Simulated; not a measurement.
A set of 12 reactions (group exchange), with CCSD(T)/CBS values in kJ/mol:

```json
{"reaction": "`CC(C)(C)C1C=CC=C1` + `C[SiH](C)C` → `C[Si](C)(C)C1C=CC=C1` + `CC(C)C`", "ΔE": "-52.4"}
{"reaction": "`ClC[SiH2]B(Cl)Cl` + `[SiH3][TeH]` → `ClC[SiH2][TeH]` + `[SiH3]B(Cl)Cl`", "ΔE": "-4.5"}
{"reaction": "`NCS[SiH2]O` + `OCOC[SiH3]` → `O[SiH2]OC[SiH3]` + `NCSCO`", "ΔE": "-44.0"}
{"reaction": "`B[CH2][Zn][GaH2]` + `C[SiH3]` → `[SiH3][CH2][Zn][GaH2]` + `BC`", "ΔE": "39.1"}
{"reaction": "`O[SiH](O)[SiH](O)F` + `C=C[SiH2]O` → `C=C[Si@@H](O)[Si@@H](O)F` + `O[SiH2]O`", "ΔE": "-5.3"}
{"reaction": "`C=[CH][GeH]([OH])[SH]` + `CF` → `[OH][GeH]([SH])[CH2]F` + `C=C`", "ΔE": "26.4"}
{"reaction": "`CN(C#N)CF` + `[Cl][SnH3]` → `N#[C][SnH2][Cl]` + `CNCF`", "ΔE": "-70.4"}
{"reaction": "`O[SiH](O)[SiH](O)F` + CH₄ → `C[SiH](O)[SiH](O)O` + H–F", "ΔE": "151.1"}
{"reaction": "`C[Si](Cl)(Cl)[GeH3]` + `C[SiH2]F` → `C[SiH](F)[GeH3]` + `C[SiH](Cl)Cl`", "ΔE": "6.5"}
{"reaction": "`CCCC(OC)OC` + `[OH][InH][OH]` → `C[CH2][In]([OH])[OH]` + `COC(C)OC`", "ΔE": "-17.4"}
{"reaction": "`C[SiH2][SiH](C)F` + `FBF` → `C[SiH2]B(F)F` + `C[SiH2]F`", "ΔE": "15.5"}
{"reaction": "`CCCCOC(C)=O` + `CCCCBr` → `CCCCCCCBr` + `COC(C)=O`", "ΔE": "12.3"}
```

Program: an electronic-structure code. Geometries: PBE0-D4/def2-TZVP. ΔE: electronic, gas phase. CCSD(T)/CBS is the MP2 limit (def2-TZVPP, def2-QZVPP) plus CCSD(T) − MP2 in def2-TZVPP, frozen cores. This one scheme is used for every species. DFT in def2-TZVPP. B3LYP here is the variant with VWN-RPA as its local correlation; programs differ in this. Elements past krypton have def2 core potentials. For Br, Ga, Ge, In, Sn, Te outer-core shells are correlated without core-valence functions, which leaves a few kJ/mol of doubt a bond. Scalar relativity is left out up to krypton. One conformer a species, not always the lowest.

Question: Give the mean, mean absolute and largest difference (level minus CCSD(T)/CBS, kJ/mol) for: PBE-D4, r2SCAN-D4, PBE0-D4, ωB97X-V, PBE, r2SCAN, B3LYP, CCSD/def2-TZVPP, CCSD(T)/def2-TZVPP, HF/def2-QZVPP, MP2/def2-QZVPP, HF/CBS(def2), MP2/CBS(def2), CCSD/CBS(def2). (Best estimate.)

Answer: The calculation gave: 
| level | mean | mean absolute | largest |
| --- | --- | --- | --- |
| PBE-D4 | 2.3 | 6.3 | 25.3 |
| r2SCAN-D4 | 2.6 | 5.4 | 21.0 |
| PBE0-D4 | 2.4 | 5.7 | 23.5 |
| ωB97X-V | 2.4 | 4.2 | 14.8 |
| PBE | 1.8 | 6.5 | 23.9 |
| r2SCAN | 2.4 | 5.7 | 20.5 |
| B3LYP | 1.3 | 5.6 | 16.9 |
| CCSD/def2-TZVPP | 1.1 | 1.8 | 5.1 |
| CCSD(T)/def2-TZVPP | 1.2 | 1.5 | 3.9 |
| HF/def2-QZVPP | 2.5 | 6.9 | 25.8 |
| MP2/def2-QZVPP | -0.6 | 2.2 | -7.0 |
| HF/CBS(def2) | 2.5 | 6.9 | 26.0 |
| MP2/CBS(def2) | -1.1 | 2.5 | -7.8 |
| CCSD/CBS(def2) | -0.1 | 1.1 | 2.5 |

The largest T1 diagnostic in the set is 0.017, for `[OH][InH][OH]` (customary mark 0.02).

CCSD(T)/CBS is a level of theory with its own doubt, and the functionals carry their triple-zeta basis error, so these figures describe this set and don't rank the functionals.

Wall-clock times of runs on species here (2 to 23 atoms): PBE-D4/def2-TZVPP single point (46 runs), 0.2 to 8 s each on 2 to 4 threads, plus one NVIDIA H100 GPU for 10 of the runs; r2SCAN-D4/def2-TZVPP single point (46 runs), 0.5 to 11 s each on 2 to 4 threads, plus one NVIDIA H100 GPU for 10 of the runs; wB97X-V/def2-TZVPP single point (46 runs), 0.4 to 19 s each on 2 to 4 threads, plus one NVIDIA H100 GPU for 10 of the runs; MP2/def2-QZVPP single point (36 runs), 4.4 to 45 s each on 2 to 4 threads, plus one NVIDIA H100 GPU for 9 of the runs; PBE0-D4/def2-TZVP relaxation (46 runs), 0.76 s to 5.1 min each on 2 to 4 threads, plus one NVIDIA H100 GPU for 10 of the runs; PBE0-D4/def2-TZVP vibrational analysis (33 runs), 1.2 s to 5.2 min each on 2 to 4 threads, plus one NVIDIA H100 GPU for 3 of the runs. They ran on various AMD EPYC, Arm Neoverse and Intel Xeon processors (where recorded). Some hosts and some GPUs were shared with other jobs. The program was a development build.
